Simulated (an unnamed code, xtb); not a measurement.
**C4H3Cl3: which of two isomers lies lower**

Structure X is `ClCC#CC(Cl)Cl`, a singlet and structure Y is `ClC1=C(Cl)[C@H](Cl)C1`, a singlet. Both are isolated molecules in the gas phase, relaxed with B3LYP-D3(BJ)/def2-SVP.

Runs give these differences E(Y) − E(X): GFN2-xTB −0.829 eV; HF/STO-3G −0.900 eV (at GFN2-xTB geometries); r2SCAN-D4/def2-SVP −1.028 eV (at GFN2-xTB geometries).

Problem. Estimate E(Y) − E(X) at the level CCSD(T)/def2-SVP + ΔMP2/def2-TZVPP.

Solution. Calculated at CCSD(T)/def2-SVP + ΔMP2/def2-TZVPP: E(Y) − E(X) = −0.795 eV, so structure Y lies lower.

The same difference at several levels:

```csv
level,geometry,E(Y) − E(X) (eV),departure from the last row (eV),"job, with rough time for the two"
GFN2-xTB,GFN2-xTB,−0.829,−0.034,optimisation
HF/STO-3G,GFN2-xTB,−0.900,−0.106,"single point, 0.6 s"
r2SCAN-D4/def2-SVP,GFN2-xTB,−1.028,−0.233,"single point, 6.8 s"
B3LYP-D3(BJ)/def2-SVP,B3LYP-D3(BJ)/def2-SVP,−0.834,−0.039,"optimisation, 41 s"
HF/def2-SVP,B3LYP-D3(BJ)/def2-SVP,−0.569,+0.226,part of the CCSD(T) run
MP2/def2-SVP,B3LYP-D3(BJ)/def2-SVP,−0.861,−0.066,part of the CCSD(T) run
CCSD(T)/def2-SVP,B3LYP-D3(BJ)/def2-SVP,−0.831,−0.037,single point
CCSD(T)/def2-SVP + ΔMP2/def2-TZVPP,B3LYP-D3(BJ)/def2-SVP,−0.795,,"single point, 82 s"
```

As drawn, Y has 1 C=C, 1 C–C in place of 1 C≡C. Structure X has no ring, Y a 4-membered ring.

The levels shown agree on the order. The largest departure from CCSD(T)/def2-SVP + ΔMP2/def2-TZVPP is that of r2SCAN-D4/def2-SVP, 0.233 eV. The last row adds to CCSD(T) the change of the MP2 difference between the two basis sets, here +0.037 eV.

With thermal terms from frequencies at re-optimised GFN2-xTB minima (ideal gas, soft modes damped towards free rotors, one conformer each, 298.15 K, 1 atm): the zero-point term adds +0.069 eV; ΔH is −0.760 and ΔG −0.662 eV.

The correlated steps freeze 19 core orbitals. Mirror images aren't counted in ΔG. Codes used: unnamed code, xtb 6.7.1; the last row on 2 threads of Arm Neoverse V1 on a shared host.
